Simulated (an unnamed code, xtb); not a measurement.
System: sum formula ZnHS, net charge 1, singlet state. SMILES: [SH][Zn+]

Atoms: Zn1, S2, H3. Bonds: Zn1-S2, S2-H3.

Optimised bond lengths (Å) and angles (degrees) at several levels: GFN-FF with xtb; GFN1-xTB with xtb; B3LYP-D3(BJ)/def2-TZVP with the unnamed code; wB97X-V/def2-TZVP with the unnamed code; MP2/def2-TZVP with the unnamed code.

| coordinate | GFN-FF | GFN1-xTB | B3LYP-D3(BJ)/def2-TZVP | wB97X-V/def2-TZVP | MP2/def2-TZVP |
|---|---|---|---|---|---|
| Zn1-S2 | 2.421 | 2.078 | 2.173 | 2.136 | ___ |
| S2-H3 | 1.377 | 1.325 | 1.353 | 1.348 | ___ |
| Zn1-S2-H3 | 110.3 | 96.7 | 91.8 | 91.7 | ___ |

Task: Fill in the missing entries.

Result: 
- Zn1-S2, MP2/def2-TZVP: 2.138
- S2-H3, MP2/def2-TZVP: 1.349
- Zn1-S2-H3, MP2/def2-TZVP: 91.0
